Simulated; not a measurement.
Values are calculated unless marked as measured or tabulated.
Question: Species: Lr89+. Configuration: [Ne] 3s2 3p2. Level of theory: Dirac Kohn-Sham, relativistic LDA (MacDonald-Vosko exchange, VWN5 correlation), spin-unpolarised, spherical densities, finite nucleus; open shells fill j = l - 1/2 first; Fermi nuclear charge, rms radius 5.95 fm (estimated from 0.836 A^(1/3) + 0.57 fm) (a radial shooting solver on a logarithmic mesh with Libxc functionals). Some entries of the table are withheld. Estimate them.

| orbital | occ. | eigenvalue (eV) | <r^2> (bohr^2) |
|---|---|---|---|
| 1s1/2 | 2 | -161257.1 | (1) |
| 2s1/2 | 2 | -38627.14 | 0.002675 |
| 2p1/2 | 2 | -37858.31 | (2) |
| 2p3/2 | 4 | -31004.03 | (3) |
| 3s1/2 | 2 | -15533.49 | 0.01564 |
| 3p1/2 | 2 | -15254.44 | 0.01362 |
| 3p3/2 | 0 | -13358.78 | 0.01811 |

Answer: 
(1) 1s1/2 <r^2> (bohr^2): 0.0001890
(2) 2p1/2 <r^2> (bohr^2): 0.001781
(3) 2p3/2 <r^2> (bohr^2): 0.002875

Timing: the run behind this took 0.04 s of wall time on one thread (processor not recorded).
